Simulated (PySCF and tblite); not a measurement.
The numbers below are computed, except where a source is named.
System: C₅H₃F₂OSe (charge -1), numbered as in [O-:1][c:2]1[se:3][cH:4][cH:5][c:6]1[CH:7]([F:8])[F:9].

Geometries: GFN2-xTB; energies: PBE/pcSseg-1 + D3(BJ); zero-point and thermal terms from GFN2-xTB harmonic modes (soft modes blended into free rotors). Rate constants are transition-state-theory values, counting equivalent paths, without tunnelling. Run with tblite and PySCF.

The ion is treated without a counter-ion. Spin–orbit effects of heavy atoms on shieldings are missing.

(1) Estimate the barrier and the room-temperature rate of the rotation about the C6–C7 bond (torsion C2–C6–C7–F8 from -121° to 60°, rising).

Answers

(1) The electronic barrier is 6.7 kcal/mol and ΔG‡(298 K) 7.1 kcal/mol, over a C1 saddle with an imaginary mode of 45i cm⁻¹ (GFN2-xTB). With 2 equivalent paths, k is 7.9×10⁷ s⁻¹, a mean lifetime of the start of 13 ns against this motion. The end lies 4.1 kcal/mol above the start in free energy.

The calculation behind this (12 atoms in its input) needed 1.9 min (wall time) on one thread of Arm Neoverse V2, with a peak memory of 0.76 GiB. The host was shared, so the time is rough.
